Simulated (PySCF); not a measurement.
Isomers of C2H7ClSi, mass 94.001 u with the commonest isotopes. Computed with PySCF, PBE0-D3(BJ)/def2-SVP geometry optimisation, gas phase. One conformer each, none proved a minimum here; rigid rotors.

Question: Order these by rotational constant B, largest first.
A. `[SiH3:1][CH2:2][CH2:3][Cl:4]` with Si1–C2–C3–Cl4 180°
B. SiHMe2Cl, `[H][Si](C)(C)Cl`
C. `[CH3:1][CH2:2][SiH2:3][Cl:4]` with C1–C2–Si3–Cl4 -179°

Answer: B (3235 MHz), C (1860 MHz), A (1432 MHz).

Question: Order these by dipole moment, largest first.
A. SiHMe2Cl, `C[SiH](C)Cl`
B. `[CH3:1][CH2:2][SiH2:3][Cl:4]` with C1–C2–Si3–Cl4 -179° (ethylchlorosilane)
C. `[SiH3:1][CH2:2][CH2:3][Cl:4]` with Si1–C2–C3–Cl4 180°

Answer: A (2.14 D), B (2.01 D), C (1.42 D).

Question: Order these by radius of gyration √(Σ m r²/M), largest first.
A. `[CH3:1][CH2:2][SiH2:3][Cl:4]` with C1–C2–Si3–Cl4 -179° (ethylchlorosilane)
B. SiHMe2Cl (`[H][Si](C)(C)Cl`)
C. `[SiH3:1][CH2:2][CH2:3][Cl:4]` with Si1–C2–C3–Cl4 180°

Answer: C (1.982 Å), A (1.789 Å), B (1.586 Å).

```json
{"SMILES": "CC[SiH2]Cl", "point group": "Cs", "Ia (u·Å²)": "35.27", "Ib (u·Å²)": "271.78", "Ic (u·Å²)": "294.79", "κ": "-0.98", "μa (D)": "2.01", "μb (D)": "0.02", "μc (D)": "0.01"}
{"SMILES": "[SiH3]CCCl", "point group": "Cs", "Ia (u·Å²)": "22.48", "Ib (u·Å²)": "352.89", "Ic (u·Å²)": "363.10", "κ": "-1.00", "μa (D)": "1.39", "μb (D)": "0.25", "μc (D)": "0.00"}
{"SMILES": "[H][Si](C)(C)Cl", "point group": "Cs", "Ia (u·Å²)": "94.80", "Ib (u·Å²)": "156.23", "Ic (u·Å²)": "221.77", "κ": "-0.37", "μa (D)": "2.14", "μb (D)": "0.01", "μc (D)": "0.20"}
```

Run times: 3 timed runs behind this (PBE0-D3(BJ)/def2-SVP geometry optimisation; inputs of 11 atoms) took 12 to 30 s of wall time each, on one thread of Arm Neoverse V1 (where recorded). Some hosts were shared, so the times are rough.
